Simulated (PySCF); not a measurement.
**One change to the structure, seen by NMR**

Starting compound: `C=CCC1=CC(=O)[SiH2]C1`, C7H10OSi.

¹H NMR (400 MHz, computed): δ 6.43 (s, 1H), 5.95 (m, 1H), 5.65 (m, 1H), 5.54 (m, 1H), 4.08 (m, 2H), 3.30 (d, 2H), 1.85 (m, 2H). ¹³C{¹H} NMR (computed): δ 235.7 (C), 184.3 (C), 147.8 (CH), 145.3 (CH), 125.9 (CH2), 50.0 (CH2), 15.3 (CH2).

Method: σ from GIAO-PBE0/pcSseg-1, GFN2-xTB structure, in PySCF 2.14 (isolated molecule, one conformer, fast rotation and ring inversion assumed for equivalent nuclei, no relativistic terms).

Referencing at the same level of theory: ¹H and ¹³C against TMS. Where no couplings were computed, multiplicities follow the n + 1 count of equivalent neighbours, and m marks all less simple cases (inequivalent or close neighbours, rings, F or P nearby). Shifts are as computed. Against solution values, carbons near 30 ppm lie about +3 ppm off and those near 130 ppm about +5 ppm; carbons on Cl a further +6 ppm. Of 1211 compounds with measured shifts, 218 miss one by over three times the rms of a fit or turn the order of signals round; such compounds aren't used in these exercises. Carbons bonded to Cl come out too deshielded.

**Question.** What are the spectra after this edit: H on C replaced by Cl, giving `O=C1C=C(C/C=C\Cl)C[SiH2]1`?

**Answer.** ¹H NMR (400 MHz, computed): δ 6.44 (d, 1H), 6.41 (s, 1H), 5.87 (m, 1H), 4.09 (m, 2H), 3.61 (d, 2H), 1.90 (m, 2H). ¹³C{¹H} NMR (computed): δ 235.7 (C), 183.4 (C), 148.0 (CH), 137.4 (CH), 134.8 (CH), 41.4 (CH2), 15.3 (CH2).

**Question.** What are the spectra after this edit: O inserted into a C-C bond, giving `C=CCC1=COC(=O)[SiH2]C1`?

**Answer.** ¹H NMR (400 MHz, computed): δ 6.67 (s, 1H), 5.91 (m, 1H), 5.48 (m, 1H), 5.38 (m, 1H), 4.28 (m, 2H), 2.77 (d, 2H), 1.73 (m, 2H). ¹³C{¹H} NMR (computed): δ 181.7 (C), 146.7 (CH), 144.9 (CH), 123.4 (CH2), 118.3 (C), 48.7 (CH2), 13.3 (CH2).

**Question.** What are the spectra after this edit: SiH2 inserted into a Si-C bond, giving `C=CCC1=CC(=O)[SiH2][SiH2]C1`?

**Answer.** ¹H NMR (400 MHz, computed): δ 6.08 (s, 1H), 5.89 (m, 1H), 5.63 (m, 1H), 5.54 (m, 1H), 4.06 (m, 2H), 3.93 (m, 2H), 3.07 (d, 2H), 1.88 (m, 2H). ¹³C{¹H} NMR (computed): δ 230.0 (C), 164.6 (C), 144.0 (CH), 136.8 (CH), 125.9 (CH2), 54.2 (CH2), 15.5 (CH2).

Cost: 4 timed runs behind this (PBE0/pcSseg-1 NMR shielding; inputs of 19 to 22 atoms) needed 35 s to 3.1 min of wall time each, on one thread of Intel Xeon 6975P-C or Intel Xeon at 2.5 GHz. The hosts were shared, so the times are rough.
